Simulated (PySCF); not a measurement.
Ga2(mu-H)2(Me)4 (C4H14Ga2), SMILES [CH3][GaH][CH3].[CH3][GaH][CH3] (of the two monomers; the molecule is their bridged dimer), neutral, multiplicity 1.

Geometry: B3LYP-D3(BJ)/def2-SVP. The isomer is the one that the SMILES or the coordinates give; other isomers of the formula were not compared.

Level of theory: TDA-ωB97X/def2-SVP (PySCF).

Vertical excitations.  State labels are in the subgroup D2h.

Question: List the lowest excited states. (An estimate is asked for; the answer gives what the named calculation found.)

Answer: 
| state | symmetry | energy (eV) | λ (nm) | f | main pairs |
|---|---|---|---|---|---|
| S1 | B1g | 6.97 | 178 | 0.000 | HOMO→LUMO 94 % |
| S2 | B2g | 7.18 | 173 | 0.000 | HOMO−1→LUMO 93 % |
| S3 | Au | 7.30 | 170 | 0.000 | HOMO−2→LUMO 92 % |
| S4 | B3g | 8.04 | 154 | 0.000 | HOMO→LUMO+2 69 %, HOMO−2→LUMO+1 19 % |
| S5 | B1u | 8.04 | 154 | 0.103 | HOMO−3→LUMO 83 % |
| S6 | B2u | 8.17 | 152 | 0.609 | HOMO→LUMO+1 56 %, HOMO−2→LUMO+2 35 % |
| S7 | B1u | 8.48 | 146 | 1.114 | HOMO−1→LUMO+1 59 %, HOMO→LUMO+3 18 %, HOMO−3→LUMO 9 % |
| S8 | B2u | 8.53 | 145 | 0.012 | HOMO→LUMO+4 36 %, HOMO→LUMO+1 30 %, HOMO−2→LUMO+2 30 % |
| S9 | Ag | 8.57 | 145 | 0.000 | HOMO−1→LUMO+2 75 %, HOMO−2→LUMO+3 16 % |
| S10 | B2g | 8.65 | 143 | 0.000 | HOMO−3→LUMO+1 85 % |
| T1 | B1g | 6.72 | 184 | 0 | HOMO→LUMO 93 % |
| T2 | B2g | 6.82 | 182 | 0 | HOMO−1→LUMO 84 % |
| T3 | B1u | 6.86 | 181 | 0 | HOMO−3→LUMO 78 %, HOMO−1→LUMO+1 15 % |
| T4 | Au | 7.04 | 176 | 0 | HOMO−2→LUMO 90 % |
Triplets are in the Tamm–Dancoff approximation.
